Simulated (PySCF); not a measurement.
Two-photon absorption: SMILES CNC(=O)C(C)C, C5H11NO

Geometry:
| atom | x (Å) | y (Å) | z (Å) |
| --- | --- | --- | --- |
| C1 | 2.503 | -0.173 | -0.107 |
| N2 | 1.091 | -0.042 | 0.126 |
| C3 | 0.161 | -0.364 | -0.813 |
| O4 | 0.451 | -0.786 | -1.917 |
| C5 | -1.290 | -0.152 | -0.397 |
| C6 | -1.902 | 0.929 | -1.285 |
| C7 | -2.045 | -1.471 | -0.519 |
| H8 | 2.968 | -0.895 | 0.585 |
| H9 | 2.628 | -0.540 | -1.134 |
| H10 | 3.025 | 0.792 | -0.009 |
| H11 | 0.767 | 0.295 | 1.022 |
| H12 | -1.322 | 0.188 | 0.654 |
| H13 | -1.841 | 0.621 | -2.339 |
| H14 | -2.959 | 1.096 | -1.028 |
| H15 | -1.368 | 1.887 | -1.181 |
| H16 | -3.115 | -1.333 | -0.300 |
| H17 | -1.943 | -1.860 | -1.543 |
| H18 | -1.648 | -2.229 | 0.173 |

Method: PySCF, TDDFT CAM-B3LYP/aug-cc-pVDZ excited states, vertical, gas phase. Geometry: PBE0-D3(BJ)/def2-SVP.

Question: How strongly do the lowest singlets absorb one photon, and two photons of half the energy?

Answer: δ for parallel linear polarisation; σ at the peak of a Lorentzian of half width 0.1 eV, single beam; Ω is circular over linear.
```
state  E (eV)      f  photon λ (nm)  δ (au)  σ (GM)     Ω                                    main
   S1    5.87  0.001            423    <0.1    0.00     –     HOMO→LUMO+11 0.58, HOMO→LUMO+8 0.34
   S2    6.09  0.000            407    18.9    0.26  1.50                        HOMO−1→LUMO 0.82
   S3    6.49  0.003            382    4.45    0.07  1.14                          HOMO→LUMO 0.88
   S4    7.03  0.018            352    40.4    0.73  1.50  HOMO−1→LUMO+3 0.52, HOMO−1→LUMO+1 0.36
   S5    7.13  0.001            348    27.4    0.51  1.32                        HOMO→LUMO+3 0.67
   S6    7.22  0.016            343    33.3    0.64  0.65  HOMO−1→LUMO+2 0.80, HOMO−1→LUMO+4 0.09
```

Among these, the strongest one-photon state is S4, the strongest two-photon state S4, with a dipole change of 7.2 D (relaxed, norm of the difference vector).

The PySCF run behind this (18 atoms in its input) took 74 s of wall time on one thread of Arm Neoverse V1. The host was shared with other jobs.
